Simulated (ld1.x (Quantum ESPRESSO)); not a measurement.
## Which change was made? (Pa, TM)

- Element: Pa
- Generator: ld1.x (Quantum ESPRESSO) 7.5
- Type: norm-conserving Troullier–Martins (Kleinman–Bylander form)
- Functional: LDA (PZ)
- Relativity: scalar-relativistic
- Frozen core: [Xe] 4f14 5d10
- Valence charge: 13
- Reference configuration: 5f2 6s2 6p6 6d1.5 7s1.5 7p0
- Partial waves: 6s (bound): rc 2.35 bohr; 6p (bound): rc 1.85 bohr; 6d (bound): rc 3.85 bohr; 5f (bound): rc 1.50 bohr
- Local potential: all-electron potential smoothed inside 2.75 bohr (lloc = -1)
- Core correction: none

Occupied shells without a wave of their own: 7s. They enter only through the test configuration that unscreens the potential.

Cutoffs, loose and tight: the cutoffs (Ry, on a coarse ladder) from which the occupation-weighted sum of valence levels, in a spherical-Bessel basis at the reference potential, stays within 10 and 1 mRy of its value at 400 Ry. They do not see the model core or the augmentation charge, which bear on the density cutoff. Test errors are all-electron minus pseudo excitation energies from the reference, over the configurations 5f2 6s2 6p6 6d1 7s2 7p0; 5f2 6s2 6p6 6d1 7s1 7p0; 5f2 6s2 6p6 6d1 7s0 7p0; 5f2 6s2 6p6 6d1 7s1.5 7p0; 5f2 6s2 6p6 6d0 7s0 7p0; 5f2 6s2 6p6 6d1 7s0 7p1; 5f3 6s2 6p6 6d1 7s0 7p0 (two spin-polarised tests are not counted in the largest error); variants that change the core or the reference have their own tests. The largest error is taken over the tests solved by every variant that gives reliable tests at all, those not shown here included: 5f2 6s2 6p6 6d0 7s0 7p0; 5f2 6s2 6p6 6d1 7s0 7p0; 5f2 6s2 6p6 6d1 7s1 7p0; 5f2 6s2 6p6 6d1 7s1.5 7p0; 5f2 6s2 6p6 6d1 7s2 7p0; 5f3 6s2 6p6 6d1 7s0 7p0.

The base gives: outcome: generated, misses its reference levels by 0.68 eV; cutoff, loose: 90 Ry; cutoff, tight: 110 Ry; bound ghosts: p; largest test error (meV): +2335.

After one change the result is: outcome: generated, misses its reference levels by 0.68 eV; cutoff, loose: 70 Ry; cutoff, tight: 80 Ry; bound ghosts: p; largest test error (meV): +2337. Which change was it?
A. wave 6s (bound): rc 2.35 bohr becomes 6s (bound): rc 2.84 bohr
B. local potential all-electron potential smoothed inside 2.10 bohr (lloc = -2)
C. wave 5f (bound): rc 1.50 bohr becomes 5f (bound): rc 2.08 bohr
D. functional Wu–Cohen

C. The others give: functional Wu–Cohen → outcome: generated, misses its reference levels by 0.58 eV; cutoff, loose: 90 Ry; cutoff, tight: 110 Ry; bound ghosts: none; largest test error (meV): +1962 | local potential all-electron potential smoothed inside 2.10 bohr (lloc = -2) → outcome: generated; cutoff, loose: 90 Ry; cutoff, tight: 110 Ry; bound ghosts: none; largest test error (meV): +471 | wave 6s (bound): rc 2.35 bohr becomes 6s (bound): rc 2.84 bohr → outcome: generated, misses its reference levels by 0.62 eV; cutoff, loose: 90 Ry; cutoff, tight: 110 Ry; bound ghosts: p; largest test error (meV): +2098.

Run times: 5 timed runs behind this took 2.8 to 5.6 s of wall time each (median 3.5 s), on one thread (processor not recorded).
